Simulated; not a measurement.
Born–Oppenheimer molecular dynamics of H9NOSi2 (13 atoms, charge 0, multiplicity 1). It starts at the highest image of a converged band. Of that band: Neighbouring images differ by up to 2.3 eV, so the band resolves the path poorly. A vibrational analysis at the climbing image gives one clearly imaginary mode, 1392i cm⁻¹: a first-order saddle point.

Level of theory: RKS B3LYP-D4/6-31G*.

| Property | Result |
| --- | --- |
| ensemble | NVE (velocity Verlet) |
| time step | 0.5 fs |
| steps asked | 200 |
| starting velocities drawn for | 100 K |
| seed | 4470 |

Frames 2.5 fs apart, positions in Å, forces in eV/Å.

Velocities at 30.0 fs (Å/ps):

```
Si 4.47 6.66 -11.44
O 3.66 -13.43 14.08
Si -4.91 2.01 2.39
H -4.35 25.81 11.12
H -6.51 10.69 3.54
H 2.96 -0.78 0.20
H -30.69 13.32 -4.05
H 12.38 -19.11 20.06
N 1.96 -0.88 4.25
H 15.18 -7.23 0.20
H -5.02 -0.14 1.61
H -18.74 3.34 -29.67
H -38.36 -42.09 -33.49
```

```xyz
13
Properties=species:S:1:pos:R:3:forces:R:3 time_fs=30.0 energy_less_start_eV=-1.002 T=804
Si 0.149 -0.224 -0.121 -0.49 -0.21 -0.88
O -0.474 -1.266 1.861 1.58 -1.16 1.52
Si -1.464 -0.512 3.004 0.11 -0.40 0.29
H -2.810 -1.089 2.870 -0.31 0.17 -0.01
H -0.857 -0.993 4.275 -0.16 0.21 0.21
H -1.417 0.959 2.912 -0.10 0.06 -0.01
H 0.325 0.411 -1.470 0.54 0.19 0.03
H -0.453 0.913 0.633 0.20 -0.08 0.17
N -1.024 -1.388 -0.755 0.52 0.19 0.29
H -1.288 -2.261 -0.311 0.15 0.17 0.10
H -0.841 -1.516 -1.742 -0.26 -0.20 -0.11
H 1.530 -0.638 0.385 -0.51 0.20 -0.17
H 0.262 -1.730 2.391 -1.28 0.85 -1.41
13
Properties=species:S:1:pos:R:3:forces:R:3 time_fs=32.5 energy_less_start_eV=-1.028 T=824
Si 0.159 -0.207 -0.151 -1.59 -0.26 -0.93
O -0.464 -1.300 1.898 -2.64 2.05 -1.14
Si -1.476 -0.507 3.010 0.88 -0.56 0.18
H -2.833 -1.022 2.896 -0.52 -0.03 -0.11
H -0.878 -0.961 4.291 -0.18 0.15 0.29
H -1.412 0.960 2.912 -0.04 0.10 -0.11
H 0.265 0.452 -1.481 0.57 0.30 -0.13
H -0.416 0.865 0.688 0.11 0.13 0.14
N -1.018 -1.389 -0.744 0.53 0.20 -0.10
H -1.246 -2.274 -0.306 0.14 0.13 0.23
H -0.862 -1.522 -1.739 -0.28 -0.11 0.06
H 1.478 -0.626 0.309 0.61 -0.12 0.18
H 0.162 -1.832 2.293 2.41 -1.98 1.45
13
Properties=species:S:1:pos:R:3:forces:R:3 time_fs=35.0 energy_less_start_eV=-1.119 T=885
Si 0.166 -0.191 -0.182 -2.09 -0.06 -0.83
O -0.462 -1.329 1.932 -0.06 -0.16 0.18
Si -1.486 -0.504 3.017 0.97 -0.81 0.29
H -2.884 -0.955 2.917 -0.17 -0.05 -0.14
H -0.910 -0.919 4.324 -0.25 0.13 0.25
H -1.409 0.966 2.904 0.04 0.01 -0.19
H 0.239 0.509 -1.499 0.48 0.23 -0.02
H -0.374 0.824 0.751 0.08 0.16 -0.05
N -1.009 -1.391 -0.733 0.46 0.22 -0.33
H -1.195 -2.279 -0.288 0.11 0.09 0.31
H -0.898 -1.534 -1.735 -0.24 -0.03 0.09
H 1.460 -0.621 0.243 1.23 -0.32 0.32
H 0.159 -2.016 2.251 -0.55 0.58 0.12
13
Properties=species:S:1:pos:R:3:forces:R:3 time_fs=37.5 energy_less_start_eV=-1.024 T=821
Si 0.169 -0.176 -0.216 -1.05 -0.06 -0.31
O -0.460 -1.358 1.966 1.19 -1.90 0.60
Si -1.494 -0.502 3.024 0.61 -0.92 0.44
H -2.945 -0.892 2.928 0.40 -0.03 -0.15
H -0.957 -0.870 4.371 -0.29 0.11 0.07
H -1.403 0.972 2.885 0.11 -0.14 -0.24
H 0.240 0.579 -1.518 0.32 0.03 0.21
H -0.326 0.792 0.810 0.10 0.04 -0.35
N -0.999 -1.391 -0.724 0.31 0.11 -0.21
H -1.137 -2.277 -0.253 0.09 0.23 0.22
H -0.949 -1.548 -1.725 -0.16 -0.01 -0.02
H 1.507 -0.633 0.194 0.40 -0.06 0.01
H 0.140 -2.175 2.226 -2.04 2.59 -0.26
13
Properties=species:S:1:pos:R:3:forces:R:3 time_fs=40.0 energy_less_start_eV=-1.153 T=909
Si 0.170 -0.160 -0.249 0.33 -0.15 0.14
O -0.455 -1.392 2.002 -1.08 1.25 -0.05
Si -1.501 -0.502 3.032 0.45 -0.88 0.36
H -2.982 -0.830 2.931 0.66 -0.11 -0.17
H -1.021 -0.814 4.422 -0.24 0.05 -0.13
H -1.392 0.970 2.853 0.17 -0.24 -0.24
H 0.261 0.651 -1.524 0.13 -0.14 0.30
H -0.273 0.763 0.849 0.06 -0.01 -0.52
N -0.988 -1.390 -0.715 0.19 0.11 -0.18
H -1.075 -2.262 -0.205 0.03 0.26 0.06
H -1.010 -1.562 -1.716 -0.09 -0.02 0.06
H 1.577 -0.648 0.146 -0.63 0.26 -0.29
H 0.014 -2.201 2.191 0.03 -0.36 0.67
13
Properties=species:S:1:pos:R:3:forces:R:3 time_fs=42.5 energy_less_start_eV=-1.095 T=870
Si 0.171 -0.145 -0.283 1.12 -0.27 0.30
O -0.454 -1.421 2.038 -1.92 3.53 -0.23
Si -1.506 -0.505 3.041 0.52 -0.69 0.25
H -2.983 -0.775 2.924 0.41 -0.27 -0.19
H -1.099 -0.756 4.465 -0.12 -0.04 -0.20
H -1.369 0.954 2.805 0.23 -0.20 -0.21
H 0.289 0.715 -1.514 -0.04 -0.18 0.16
H -0.216 0.734 0.857 -0.07 0.08 -0.42
N -0.975 -1.389 -0.708 0.07 0.30 -0.31
H -1.010 -2.233 -0.152 -0.07 0.07 -0.03
H -1.076 -1.578 -1.702 -0.01 -0.05 0.22
H 1.613 -0.650 0.081 -0.98 0.34 -0.35
H -0.113 -2.258 2.194 0.85 -2.61 1.02
13
Properties=species:S:1:pos:R:3:forces:R:3 time_fs=45.0 energy_less_start_eV=-1.124 T=891
Si 0.174 -0.130 -0.316 1.17 -0.36 0.19
O -0.459 -1.440 2.073 0.11 -1.87 0.70
Si -1.511 -0.508 3.051 0.67 -0.39 0.20
H -2.961 -0.737 2.905 -0.16 -0.41 -0.23
H -1.184 -0.700 4.498 0.03 -0.12 -0.12
H -1.334 0.927 2.746 0.24 -0.08 -0.14
H 0.315 0.769 -1.496 -0.18 -0.08 -0.14
H -0.163 0.710 0.842 -0.23 0.26 -0.09
N -0.963 -1.387 -0.701 -0.02 0.41 -0.18
H -0.950 -2.199 -0.102 -0.15 -0.05 -0.12
H -1.143 -1.597 -1.677 0.04 -0.10 0.16
H 1.594 -0.632 -0.003 -0.59 0.16 -0.21
H -0.202 -2.423 2.251 -0.92 2.62 -0.01
13
Properties=species:S:1:pos:R:3:forces:R:3 time_fs=47.5 energy_less_start_eV=-1.161 T=916
Si 0.180 -0.116 -0.349 0.42 -0.10 -0.07
O -0.464 -1.465 2.111 -0.12 -1.93 0.87
Si -1.514 -0.513 3.061 0.67 -0.02 -0.06
H -2.947 -0.722 2.872 -0.47 -0.44 -0.24
H -1.267 -0.651 4.523 0.17 -0.17 -0.03
H -1.284 0.894 2.678 0.18 -0.03 0.00
H 0.331 0.818 -1.485 -0.28 0.00 -0.37
H -0.124 0.700 0.822 -0.30 0.34 0.15
N -0.950 -1.383 -0.696 -0.09 0.34 0.05
H -0.898 -2.168 -0.060 -0.22 -0.03 -0.22
H -1.208 -1.622 -1.643 0.06 -0.10 0.02
H 1.544 -0.605 -0.100 0.45 -0.23 0.06
H -0.335 -2.461 2.312 -0.47 2.38 -0.16
13
Properties=species:S:1:pos:R:3:forces:R:3 time_fs=50.0 energy_less_start_eV=-1.135 T=898
Si 0.187 -0.103 -0.382 -0.23 0.40 -0.17
O -0.470 -1.494 2.151 -0.46 3.01 0.04
Si -1.516 -0.517 3.070 0.23 0.42 -0.44
H -2.958 -0.733 2.826 -0.14 -0.33 -0.14
H -1.341 -0.613 4.546 0.24 -0.20 -0.03
H -1.225 0.860 2.611 0.04 -0.06 0.21
H 0.330 0.867 -1.495 -0.36 -0.07 -0.35
H -0.103 0.710 0.808 -0.21 0.17 0.04
N -0.938 -1.377 -0.690 -0.24 0.22 -0.04
H -0.859 -2.139 -0.030 -0.23 -0.09 -0.16
H -1.268 -1.653 -1.606 0.14 0.03 0.08
H 1.519 -0.592 -0.193 1.20 -0.48 0.23
H -0.495 -2.385 2.369 0.03 -3.02 0.73
13
Properties=species:S:1:pos:R:3:forces:R:3 time_fs=52.5 energy_less_start_eV=-1.196 T=939
Si 0.193 -0.088 -0.415 0.31 0.50 -0.09
O -0.478 -1.516 2.193 -0.50 -0.43 0.87
Si -1.517 -0.521 3.079 -0.42 0.72 -0.62
H -2.977 -0.763 2.772 0.37 -0.14 0.05
H -1.401 -0.586 4.567 0.25 -0.18 -0.10
H -1.163 0.822 2.556 -0.13 -0.02 0.38
H 0.308 0.910 -1.526 -0.38 -0.27 -0.16
H -0.093 0.730 0.796 -0.04 -0.08 -0.20
N -0.926 -1.371 -0.684 -0.36 0.09 -0.13
H -0.834 -2.115 -0.009 -0.18 -0.13 -0.01
H -1.321 -1.681 -1.564 0.20 0.19 0.06
H 1.558 -0.603 -0.273 0.52 -0.15 0.17
H -0.656 -2.435 2.458 0.34 -0.10 -0.22
13
Properties=species:S:1:pos:R:3:forces:R:3 time_fs=55.0 energy_less_start_eV=-0.996 T=801
Si 0.200 -0.072 -0.448 1.10 0.20 -0.11
O -0.487 -1.539 2.238 -1.16 -3.39 1.56
Si -1.520 -0.523 3.087 -0.73 0.73 -0.63
H -2.975 -0.802 2.721 0.55 0.04 0.20
H -1.446 -0.569 4.582 0.22 -0.13 -0.16
H -1.108 0.783 2.523 -0.23 0.14 0.45
H 0.263 0.938 -1.565 -0.32 -0.41 0.00
H -0.087 0.745 0.772 0.10 -0.20 -0.28
N -0.917 -1.364 -0.679 -0.29 -0.05 0.15
H -0.819 -2.098 0.010 -0.13 0.00 0.02
H -1.362 -1.699 -1.520 0.15 0.24 -0.18
H 1.627 -0.623 -0.343 -0.52 0.34 0.10
H -0.794 -2.504 2.537 1.26 2.49 -1.11
13
Properties=species:S:1:pos:R:3:forces:R:3 time_fs=57.5 energy_less_start_eV=-1.098 T=871
Si 0.210 -0.057 -0.482 1.24 -0.25 -0.26
O -0.501 -1.573 2.288 -0.46 -1.17 0.83
Si -1.523 -0.523 3.093 -0.51 0.70 -0.59
H -2.942 -0.839 2.681 0.26 0.13 0.22
H -1.478 -0.561 4.587 0.17 -0.08 -0.12
H -1.067 0.753 2.517 -0.27 0.33 0.41
H 0.200 0.942 -1.607 -0.20 -0.38 -0.01
H -0.075 0.750 0.734 0.15 -0.09 -0.09
N -0.908 -1.358 -0.674 -0.21 -0.11 0.32
H -0.812 -2.081 0.030 -0.10 0.10 -0.01
H -1.393 -1.702 -1.486 0.13 0.26 -0.27
H 1.668 -0.625 -0.407 -0.93 0.57 0.07
H -0.864 -2.447 2.556 0.72 -0.01 -0.50
```

Of the whole run (100 fs, mean temperature of the second half 907 K): The conserved energy stayed within 0.24 meV per atom of its start (net change 0.052 meV per atom), so the integration is sound. The kinetic energy rose, since the run started high on the potential surface and went downhill. It ends in pieces (H4OSi + H5NSi), so much of that is their flight and rotation, not heat. A run of 0.1 ps of so small a system gives no equilibrium averages. The orbitals stay closed-shell, which can raise the energy where a bond breaks towards radicals; this wasn't checked here.

Run time: 6.6 min on 2 threads of Arm Neoverse V2 (shared host), peak memory 0.18 GiB.
